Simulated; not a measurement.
Kinetic energies: the exact non-interacting value of the Kohn-Sham orbitals and orbital-free approximations, as 100 (|E| - |E exact|)/|E exact|, negative where the magnitude is too small. Species: Fr+ [Rn]; H 1s1. All-electron calculation, non-relativistic Kohn-Sham, LDA (Slater exchange, Perdew-Wang correlation), spin-polarised, spherical densities, point nucleus. Program: a radial shooting solver on a logarithmic mesh with Libxc functionals. Every spin shell is full or empty, so the densities are truly spherical. Functionals are evaluated on that one density, not self-consistently.

| functional | Fr+ | H |
|---|---|---|
| exact (hartree) | 22463.4 | 0.466675 |
| Thomas-Fermi | -4.48 | -9.01 |
| von Weizsacker | -65.61 | 0.00 |
| TF + vW | +29.91 | +90.99 |
| TF + vW/9 | -0.66 | +2.10 |
| TF + vW/5 | +2.40 | +10.99 |
| LC94 | +0.04 | +1.66 |
| APBEK | +0.06 | +1.53 |
| revAPBEK | +0.19 | +2.42 |
| Perdew 92 | -0.65 | +2.12 |
| Thakkar | -0.79 | +1.89 |
| Pearson | -0.80 | -2.89 |
| LKT | +15.41 | +61.68 |
| PG1 | +12.00 | +54.25 |
| DePristo-Kress | -0.19 | +2.12 |
| Ernzerhof | -0.46 | +5.80 |

Time and hardware: of two timed runs behind this, the shorter needed 0.11 s of wall time and the longer 0.44 s, on one thread (processor not recorded).
